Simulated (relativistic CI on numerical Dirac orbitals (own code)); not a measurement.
Ac66+: sensitivity of the levels to the model

Base calculation: Dirac-Coulomb-Breit CI, orbitals from a KLI potential per configuration, model QED, unscaled Slater integrals.

Configurations in the expansion (outside the closed core [Ne]): 3s²3p⁶3d⁵, 3s²3p⁵3d⁶, 3s²3p⁴3d⁷, 3s3p⁶3d⁶, 3p⁶3d⁷, 3s3p⁵3d⁷, 3s²3p⁶3d⁴4s, 3s²3p⁶3d⁴4p, 3s²3p⁴3d⁶4s, 3s²3p⁶3d⁴4d, 3s²3p⁴3d⁶4p, 3s²3p⁵3d⁵4s, 3s²3p⁶3d⁴4f, 3s3p⁵3d⁶4s, 3s²3p⁵3d⁵4p, 3s3p⁵3d⁶4p, 3s²3p⁶3d³4s², 3s3p⁶3d⁵4s, 3s²3p⁶3d³4s4p, 3p⁶3d⁶4p. Levels of other configurations are missing.

Variants: (1) valence Slater integrals scaled by 0.9; (2) configuration mixing switched off; (3) QED terms removed. Shifts of the energy above 3s²3p⁶3d⁵ ²D5/2, in eV, for the lowest level and the first level of each name with at least 55 % of one term (blank where a level changes its place among those of its configuration and J or its character, or is not in the variant):

| Level | Base | Δ(1) | Δ(2) | Δ(3) |
| --- | --- | --- | --- | --- |
| 3s²3p⁶3d⁵ ²D5/2 | 0.000 | 0.000 | 0.000 | 0.000 |
| 3s²3p⁶3d⁵ ²D3/2 | 213.456 | -3.816 | +0.740 | -0.410 |
| 3s²3p⁶3d⁵ ⁴G9/2 | 335.382 | +0.229 | -1.923 | -0.816 |
| 3s²3p⁶3d⁵ ²I13/2 | 338.310 | -0.470 | -2.797 | -0.819 |
| 3s²3p⁶3d⁵ ⁴D1/2 | 343.393 | -0.096 | -0.949 | -0.814 |
| 3s²3p⁶3d⁵ ²G7/2 | 354.824 | -1.618 | -1.155 | -0.813 |
| 3s²3p⁶3d⁵ ⁴F5/2 | 358.376 | -1.630 | -0.509 | -0.812 |
| 3s²3p⁶3d⁵ ²P3/2 | 398.248 | -5.529 | +0.419 | -0.809 |
| 3s²3p⁵3d⁶ ⁴H°13/2 | 729.460 | +3.388 | -3.448 | +1.134 |
| 3s²3p⁵3d⁶ ⁴I°15/2 | 739.302 | +2.150 | -3.694 | +1.136 |

At this charge energies of transitions that change n are usually good to better than 1 %, and those within a shell (Δn = 0) to a few per cent.

Ionisation energy from the two ground configurations alone: base 7597.26 eV. The NIST ASD value (theoretical) is 7600 eV.

LS names give the leading component of a level, which can be under half, so a name can repeat, a term be missing and a line seem to break the LS rules.

Time and hardware: 4 timed runs behind this took 18 to 19 s of wall time each, on one thread (processor not recorded).
